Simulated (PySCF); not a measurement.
Gas-phase reaction: Sn(CH3)4 + CH2CF2 = SnF2 + 2 C3H7 (i-propyl)

Method: PySCF energies plus ideal-gas RRHO corrections (1 bar). † marks an energy on the PBE0/def2-TZVP geometry and frequencies; other levels use their own. MP2 and CCSD(T) freeze the core. Open shells (unrestricted): C3H7 (i-propyl) (multiplicity 2); the rest are closed-shell singlets. Sn: scalar-relativistic def2 core potential, no spin-orbit coupling. MP2 isn't extrapolated to the basis-set limit. CCSD(T) isn't extrapolated to the basis-set limit.

```json
[
 {"level": "CCSD(T)/def2-SVP†", "ΔH°(298 K), kJ": "13"},
 {"level": "HF/def2-TZVP†", "ΔH°(298 K), kJ": "-106"},
 {"level": "M06-2X/def2-TZVP†", "ΔH°(298 K), kJ": "21"},
 {"level": "MP2/def2-SVP†", "ΔH°(298 K), kJ": "___"},
 {"level": "PBE/def2-SVP", "ΔH°(298 K), kJ": "___"},
 {"level": "PBE0/def2-TZVP", "ΔH°(298 K), kJ": "___"},
 {"level": "r2SCAN/def2-TZVP†", "ΔH°(298 K), kJ": "-22"},
 {"level": "LDA/def2-TZVP†", "ΔH°(298 K), kJ": "68"},
 {"level": "ωB97M-V/def2-TZVP†", "ΔH°(298 K), kJ": "26"},
 {"level": "ωB97X-V/def2-TZVP†", "ΔH°(298 K), kJ": "___"}
]
```

What belongs in the gaps?


- MP2/def2-SVP†, ΔH°(298 K), kJ: 26
- PBE/def2-SVP, ΔH°(298 K), kJ: 13
- PBE0/def2-TZVP, ΔH°(298 K), kJ: -4
- ωB97X-V/def2-TZVP†, ΔH°(298 K), kJ: 17
